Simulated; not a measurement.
Problem. These are the eigenvalues of the occupied orbitals of an atom or ion with whole-number occupations (eV). Calculated with a radial shooting solver on a logarithmic mesh with Libxc functionals: Dirac Kohn-Sham, PBE, spin-unpolarised, spherical densities, finite nucleus; Fermi nuclear charge, rms radius of each element as measured or else 0.836 A^(1/3) + 0.57 fm.

| orbital | eigenvalue |
|---|---|
| 1s1/2 | -104429.8 |
| 2s1/2 | -19601.97 |
| 2p1/2 | -18908.57 |
| 2p3/2 | -15832.43 |
| 3s1/2 | -5244.414 |
| 3p1/2 | -4926.783 |
| 3p3/2 | -4225.301 |
| 3d3/2 | -3709.688 |
| 3d5/2 | -3563.960 |
| 4s1/2 | -1660.922 |
| 4p1/2 | -1518.918 |
| 4p3/2 | -1338.365 |
| 4d3/2 | -1108.317 |
| 4d5/2 | -1074.420 |
| 4f5/2 | -772.9087 |
| 4f7/2 | -764.2662 |
| 5s1/2 | -702.9688 |
| 5p1/2 | -645.8322 |
| 5p3/2 | -596.1396 |

Which element is it, and in what charge state? The configuration may be excited. Open shells, if any, fill j = l - 1/2 first.

Solution. Z = 88, radium, charge +22: Ra22+ in [Kr] 4d10 4f14 5s2 5p4. The list shows which subshells hold electrons but not how many an open one holds; the 1s level, -3837.7 hartree, gives Z - s = 87.6 by -(Z - s)^2/2, which with screening and relativity narrows Z to a few neighbours, and the depths of the outer levels then fix element, charge and occupations together.

The calculation behind this took 0.2 s on one thread (processor not recorded).
